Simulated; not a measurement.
input.yaml

```yaml
crystal:
  periodic: [false, false, false]
  atoms:
    - { symbol: B, position_ang: [-0.004511, 0.265066, -0.02913] }
    - { symbol: H, position_ang: [0.001076, 0.358712, 1.163251] }
    - { symbol: H, position_ang: [1.032815, 0.279634, -0.624969] }
    - { symbol: H, position_ang: [-1.048274, 0.18533, -0.609149] }
    - { symbol: Br, position_ang: [0.103525, -2.762325, 1.132916] }
    - { symbol: H, position_ang: [0.051368, -1.411717, 1.756281] }
basis:
  gaussian: { orbitals: def2-SVP }
hamiltonian:
  xc: hf
relax:
  f_tol: 0.03
  max_steps: 50
```

Run as:

```bash
$ dft run input.yaml --threads 1 --pin off --max-ram 2048MiB --backend cpu --events-out ev --progress --plain --runs-dir out
```

Hardware: 1 thread of Arm Neoverse V2, on a shared host.

Q: Roughly how long does this run take, and how much memory?

A: 11 s, with a peak of 0.11 GiB, for 14 ionic steps.
